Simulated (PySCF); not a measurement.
A structure optimised at TPSSh-D3(BJ)/def2-SVP, used in a PySCF frequency run:

```
C
C 1 1.3225
O 1 1.3865 2 132.77
O 1 1.3865 2 132.77 3 -180.00
H 2 1.0885 1 119.67 3 0.00
H 2 1.0885 5 120.66 1 -180.00
C 3 1.3989 1 86.09 2 180.00
F 7 1.3260 3 113.78 1 117.86
F 7 1.3260 8 108.01 4 127.34
```
Charge 0, spin multiplicity 1.

Task: Write its SMILES, formula and point group.

Result: C=C1OC(F)(F)O1, C3H2F2O2, C2v

Task: What are its rotational constants (standard atomic weights)?

Result: 6.4233, 2.1180, 2.0428 GHz
